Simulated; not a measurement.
Correlation energies from several functionals, in hartree. Species: Mc [Rn] 5f14 6d10 7s2 7p3; Am2+ [Rn] 5f7; Ti4+ [Ar]; Pr30+ [Ar] 3d10 4s1. Method: non-relativistic Kohn-Sham, PBE, spin-polarised, spherical densities, point nucleus; computed with a radial shooting solver on a logarithmic mesh with Libxc functionals. Every spin shell is full or empty, so the densities are truly spherical. Functionals are evaluated on that one density, not self-consistently.

| functional | Mc | Am2+ | Ti4+ | Pr30+ |
|---|---|---|---|---|
| PW92 | -12.518 | -9.9571 | -1.5857 | -3.4461 |
| VWN5 | -12.566 | -9.9966 | -1.5933 | -3.4591 |
| PZ | -12.535 | -9.9609 | -1.5827 | -3.4533 |
| Chachiyo | -12.395 | -9.8470 | -1.5602 | -3.4184 |
| PBEsol | -8.4608 | -6.6259 | -0.88812 | -1.8881 |
| LYP | -6.3906 | -5.1168 | -0.81472 | -1.6064 |
| P86 | -8.5161 | -6.6562 | -0.87775 | -2.0245 |
| PW91 | -8.1368 | -6.3633 | -0.84359 | -1.8463 |
| OP (B88) | -6.3060 | -5.0377 | -0.79828 | -1.5746 |
| TPSS | -7.6107 | -5.9378 | -0.77004 | -1.6445 |
| revTPSS | -7.6634 | -5.9815 | -0.78479 | -1.6569 |
| r2SCAN | -7.6711 | -6.0045 | -0.75694 | -1.6510 |
| B95 | -9.5406 | -7.4249 | -0.93050 | -2.2549 |
| Tao-Mo | -7.4853 | -5.8263 | -0.71181 | -1.5834 |

Timing: 4 timed runs behind this took 0.11 to 0.35 s of wall time each, on one thread (processor not recorded).
